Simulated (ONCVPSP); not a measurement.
## Scattering properties, ONCV potential for lanthanum

* Element: La
* Generator: ONCVPSP 4.0.1
* Type: optimised norm-conserving Vanderbilt (ONCV)
* Functional: PBE
* Relativity: scalar-relativistic
* Frozen core: [Kr] 4d10
* Valence charge: 11
* Reference configuration: 5s2 5p6 5d1.5 6s1.5
* Partial waves: 5s+6s: rc 2.95 bohr, ncon 5, nbas 9, qcut 4 1/bohr, 2 projectors; 5p: rc 1.80 bohr, ncon 4, nbas 8, qcut 4.5 1/bohr, 2 projectors, debl 2.2 Ha; 5d: rc 3.35 bohr, ncon 5, nbas 9, qcut 5.6 1/bohr, 2 projectors, debl 0.5 Ha; f scattering state at 0.41 Ha: rc 3.05 bohr, ncon 4, nbas 9, qcut 3.2 1/bohr, 1 projector
* Local potential: polynomial inside 1.30 bohr (lpopt 2, dvloc0 2 Ha)
* Core correction: Teter function, fcfact 5, rcfact 1.25

In the f channel the program set the typed energies aside and used -0.129 Ha.

The phase is arctan(r·R′/R) of the radial function R(r), unwrapped; energies in Ha, scanned from -3 to 5 Ha. A pole is an energy at which the radial function vanishes at the test radius. The pseudo phase is shifted by a multiple of π to meet the all-electron one at the reference energy, and phase errors are pseudo minus all-electron; the curves can meet again beyond the range given. Levels narrower than the energy grid can be missing from the lists of poles.

```json
{"channel": "s", "radius (bohr)": "3.00", "reference energy (Ha)": "-0.12", "poles, all-electron": "-1.35, 1.50", "poles, pseudo": "-1.35, 1.43, 2.63", "unbroken range about the reference energy with phases within 0.05 rad": "below 1.9", "phase error 1 Ha above the reference energy (rad)": "-0.003"}
{"channel": "p", "radius (bohr)": "1.82", "reference energy (Ha)": "-0.79", "poles, all-electron": "1.22", "poles, pseudo": "1.22", "unbroken range about the reference energy with phases within 0.05 rad": "below 4.0", "phase error 1 Ha above the reference energy (rad)": "-0.000"}
{"channel": "d", "radius (bohr)": "3.40", "reference energy (Ha)": "-0.10", "poles, all-electron": "0.17, 2.24", "poles, pseudo": "0.17, 2.21, 4.82", "unbroken range about the reference energy with phases within 0.05 rad": "below 3.0", "phase error 1 Ha above the reference energy (rad)": "-0.002"}
{"channel": "f", "radius (bohr)": "3.09", "reference energy (Ha)": "-0.13", "poles, all-electron": "-0.10, 1.55, 4.27", "poles, pseudo": "-0.10, 3.29", "unbroken range about the reference energy with phases within 0.05 rad": "-0.1 to 0.0", "phase error 1 Ha above the reference energy (rad)": "+1.341"}
```

Note: no bound ghost flagged; GHOST(+) flagged for s at 66.4 eV.

Phases in the s channel:

| E (Ha) | all-electron | pseudo |
| --- | --- | --- |
| -2.98 | 1.391 | 1.391 |
| -2.54 | 1.366 | 1.366 |
| -2.10 | 1.322 | 1.322 |
| -1.66 | 1.173 | 1.173 |
| -1.22 | -1.725 | -1.725 |
| -0.78 | -1.919 | -1.919 |
| -0.34 | -2.276 | -2.276 |
| 0.10 | -3.719 | -3.719 |
| 0.54 | -4.430 | -4.431 |
| 0.98 | -4.610 | -4.614 |
| 1.42 | -4.699 | -4.710 |
| 1.86 | -4.768 | -4.814 |
| 2.30 | -4.851 | -7.312 |
| 2.74 | -5.022 | -7.890 |
| 3.18 | -6.053 | -8.029 |
| 3.62 | -7.485 | -8.466 |
| 4.06 | -7.689 | -10.476 |
| 4.50 | -7.764 | -10.806 |
| 4.94 | -7.807 | -10.896 |

The ONCVPSP run behind this needed 4.7 s (wall time) on one thread (processor not recorded).
